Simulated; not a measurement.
Cf3+, configuration [Rn] 5f7 6f2 (not the ground configuration).

Calculated with a radial shooting solver on a logarithmic mesh with Libxc functionals: scalar-relativistic Kohn-Sham, AM05, spin-unpolarised, spherical densities, finite nucleus; Fermi nuclear charge, rms radius 5.84 fm (estimated from 0.836 A^(1/3) + 0.57 fm).

Energy parts (eV):
total: -895092.29
kinetic: 1081697.75
electron-nucleus: -2288411.14
Hartree: 325576.87
exchange-correlation: -13955.77

Orbitals (lengths in bohr, moments of r in powers of bohr; r(90%) holds 90 % of the orbital's charge):
orbital  occ.  eigenvalue (eV)  r(90%)       <r^4>   <1/r>
1s          2        -135445.4  0.0231   1.392e-07   137.9
2s          2        -26003.54  0.0815  0.00001844   32.56
2p          6        -21113.79  0.0809  0.00001796   26.20
3s          2        -6735.329   0.198   0.0006484   11.93
3p          6        -5397.589   0.210   0.0008132   10.16
3d         10        -4344.958   0.198   0.0006334   9.354
4s          2        -1814.797   0.413     0.01268   5.228
4p          6        -1378.724   0.453     0.01821   4.519
4d         10        -978.2226   0.479     0.02243   4.079
4f         14        -567.8510   0.485     0.02332   3.742
5s          2        -453.1835   0.829      0.2088   2.414
5p          6        -313.5005   0.944      0.3491   2.063
5d         10        -177.0131    1.11      0.6615   1.737
5f          7         -51.2151    1.62       3.017   1.247
6s          2        -101.3280    1.77       4.300   1.062
6p          6         -65.5787    2.15       9.409  0.8568
6d          0         -32.9791    3.01       35.27  0.6159
6f          2         -13.0530    5.75       459.4  0.3105
7s          0         -30.4026    3.90       100.4  0.4624
7p          0         -22.0340    4.81       234.4  0.3669
7f          0          -7.0390    10.7        5702  0.1795

The highest occupied level is 6f at -13.053 eV. The configuration is held as typed, so some empty levels lie below it. The density falls to 0.001 e/bohr^3 at r = 5.15 bohr. Summed over all electrons, <r^2> = 77.63 bohr^2, which gives a Langevin (diamagnetic) susceptibility term of -61.5 x 10^-6 cm^3/mol. The electron density at the nucleus is 1.146e+07 e/bohr^3 (large components only).

Time and hardware: the run behind this took 0.21 s (wall time) on one thread (processor not recorded).
